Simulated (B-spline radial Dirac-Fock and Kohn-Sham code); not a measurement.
X-ray scattering factor of Ni²¹⁺

System: the Ni²¹⁺ ion, [He] 2s2 2p3.

The computed values come from an atomic code on a B-spline grid: relativistic Hartree-Fock (Dirac-Fock) wave functions, averaged over the configuration. f₀ is the Fourier transform of the spherical electron density, S the Waller-Hartree incoherent function, and s = sin θ/λ. The electron scattering factor follows from the Mott-Bethe formula f_e = 0.023934 Å⁻¹·(Z − f₀)/s².

```csv
s (Å⁻¹),f₀,S,f_e (Å)
0,7.000,0.000,–
0.06,6.993,0.010,139.664
0.08,6.987,0.018,78.582
0.1,6.980,0.028,50.310
0.12,6.971,0.040,34.953
0.15,6.954,0.062,22.387
0.18,6.934,0.089,15.562
0.23,6.893,0.145,9.550
0.28,6.842,0.213,6.459
0.35,6.755,0.328,4.151
0.43,6.635,0.486,2.766
0.52,6.476,0.693,1.905
0.65,6.206,1.037,1.235
0.8,5.848,1.478,0.828
0.98,5.376,2.035,0.564
1.21,4.746,2.733,0.380
1.49,4.002,3.490,0.259
1.84,3.195,4.229,0.175
2.26,2.464,4.833,0.120
2.79,1.880,5.301,0.080
3.44,1.500,5.661,0.054
4.23,1.262,5.983,0.036
5.22,1.061,6.304,0.024
```

f₀ starts at the number of electrons, 7, and has fallen to half at s ≈ 1.71 Å⁻¹. The sum of ⟨r²⟩ over the electrons is 0.2784 bohr². For an ion f_e diverges as s goes to zero, because of the net charge.
